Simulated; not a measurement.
Values are calculated unless marked as measured or tabulated.
Am VII, configuration [Rn] 5f2 7s1 (not the ground configuration). Code: a radial shooting solver on a logarithmic mesh with Libxc functionals. Model: scalar-relativistic Kohn-Sham, PBEsol, spin-polarised, spherical densities, finite nucleus; open shells are filled with parallel spins first (spin-orbit coupling, left out, can overturn this in heavy ions); Fermi nuclear charge, rms radius 5.9048 fm.

Unscreened Slater integrals over Kohn-Sham orbitals (hartree). They are taken over the spin-up orbitals.

integral,value
"F0(7s,7s)",0.35542
"F0(7s,5f)",0.44146
"G3(7s,5f)",0.031694
"F0(7s,6p)",0.41718
"G1(7s,6p)",0.049170
"F0(7s,6s)",0.42937
"G0(7s,6s)",0.025199
"F0(5f,5f)",0.84347
"F2(5f,5f)",0.43242
"F4(5f,5f)",0.28694
"F6(5f,5f)",0.21235
"F0(5f,6p)",0.67105
"F2(5f,6p)",0.30117
"G2(5f,6p)",0.17825
"G4(5f,6p)",0.13767
"F0(5f,6s)",0.74962
"G3(5f,6s)",0.22673
"F0(6p,6p)",0.59310
"F2(6p,6p)",0.32715
"F0(6p,6s)",0.63593
"G1(6p,6s)",0.40333
"F0(6s,6s)",0.69572

Derived for the open shells (J is the average intra-shell exchange parameter used in DFT+U). 5f: F4/F2 = 0.664, F6/F2 = 0.491, J = (286 F2 + 195 F4 + 250 F6)/6435 = 0.03616 hartree.

Cost: the run behind this took 0.41 s (wall time) on one thread (processor not recorded).
